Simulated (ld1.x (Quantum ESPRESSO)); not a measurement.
Transferability test, ultrasoft potential for polonium (Po)

- Element: polonium (Po)
- Generator: ld1.x (Quantum ESPRESSO) 7.5
- Type: ultrasoft
- Functional: PBE
- Relativity: scalar-relativistic
- Frozen core: [Xe] 4f14 5d10
- Valence charge: 6
- Reference configuration: 6s1.5 6p4.5
- Partial waves: 6s (bound): rcut 1.85, rcutus 2.05 bohr; 6s channel at 0.3 Ry: rcut 1.85, rcutus 2.05 bohr; 6p (bound): rcut 1.95, rcutus 2.65 bohr; 6p channel at 2.25 Ry: rcut 1.95, rcutus 2.65 bohr
- Local potential: all-electron potential smoothed inside 1.65 bohr (lloc = -1)
- Core correction: a·sin(br)/r model core inside 2.00 bohr
- Augmentation charge: built from norm-conserving waves at rcut, not smoothed further

Energies are relative to the spin-unpolarised reference configuration 6s1.5 6p4.5; without spin polarisation the order of configurations can differ from experiment.

```json
{"valence configuration": "6s2 6p4", "charge": "0", "ΔE all-electron (eV)": "-5.687", "error AE − PS (meV)": "-3.5"}
{"valence configuration": "6s2 6p3", "charge": "+1", "ΔE all-electron (eV)": "3.523", "error AE − PS (meV)": "-5.7"}
{"valence configuration": "6s2 6p2", "charge": "+2", "ΔE all-electron (eV)": "20.518", "error AE − PS (meV)": "-42"}
{"valence configuration": "6s1 6p5", "charge": "0", "ΔE all-electron (eV)": "5.769", "error AE − PS (meV)": "-5.7"}
{"valence configuration": "6s1 6p4", "charge": "+1", "ΔE all-electron (eV)": "15.678", "error AE − PS (meV)": "-26"}
{"valence configuration": "6s2 6p4.3", "charge": "-0.3", "ΔE all-electron (eV)": "-7.071", "error AE − PS (meV)": "-4.6"}
```

(1) What are ΔE and the potential's error for 6s0 6p6?

Levels in the configuration 6s2 6p4.3:

| level | all-electron (eV) | pseudo (eV) |
| --- | --- | --- |
| 6s | -14.731 | -14.704 |
| 6p | -3.633 | -3.628 |

Note: ghost states, extra bound levels that the all-electron valence spectrum of the same l lacks: s at -73.5 eV, d at -18.3 eV. A true bound ghost makes a file unfit for plane-wave use.

Answers

(1) ΔE = 17.545 eV all-electron; the error (AE − PS) is -42 meV.

Time and hardware: the calculation behind this took 1.7 s on one thread (processor not recorded).
